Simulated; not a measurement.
Results of a calculation; reference values are marked as such.
Nb I, 41 electrons, occupied as [Kr] 4d4 5s1.

Code: a radial shooting solver on a logarithmic mesh with Libxc functionals. Model: Dirac Kohn-Sham, LDA (Slater exchange, Perdew-Wang correlation), spin-unpolarised, spherical densities, finite nucleus; open shells are shared between the two j in proportion to 2j + 1; Fermi nuclear charge, rms radius 4.324 fm.

Energy parts (hartree):
part                       energy
total                 -3815.99526
kinetic                3948.80545
electron-nucleus      -9219.59516
Hartree                1569.54019
exchange-correlation   -114.74575

Orbitals (lengths in bohr, moments of r in powers of bohr):
orbital  occ.  eigenvalue (hartree)    <1/r>  small-component weight
1s1/2       2             -689.8808    42.35                2.23e-02
2s1/2       2             -96.50325    9.613                4.54e-03
2p1/2       2             -88.62921    9.596                4.55e-03
2p3/2       4             -85.11547    9.159                4.41e-03
3s1/2       2             -16.08072    3.270                1.20e-03
3p1/2       2             -13.11389    3.170                1.14e-03
3p3/2       4             -12.54404    3.064                1.11e-03
3d3/2       4              -7.28315    2.871                9.93e-04
3d5/2       6              -7.17697    2.843                9.81e-04
4s1/2       2              -2.14743    1.181                2.64e-04
4p1/2       2              -1.32506    1.056                2.18e-04
4p3/2       4              -1.24657    1.025                2.09e-04
4d3/2     1.6              -0.12137   0.6333                8.75e-05
4d5/2     2.4              -0.11565   0.6239                8.52e-05
5s1/2       1              -0.15415   0.3478                2.80e-05
5p1/2       0              -0.04731   0.2463                1.36e-05
5p3/2       0              -0.04376   0.2389                1.28e-05
6s1/2       0              -0.00159  0.08244                1.85e-06

The highest occupied level is 4d5/2 at -3.147 eV. The density falls to 0.001 e/bohr^3 at r = 4.82 bohr.

Run on one thread of a shared host, so times are rough (Intel(R) Xeon(R) Platinum 8259CL CPU @ 2.50GHz): 0.21 s of CPU time, 0.21 s wall, 14 iterations on 2440 mesh points.
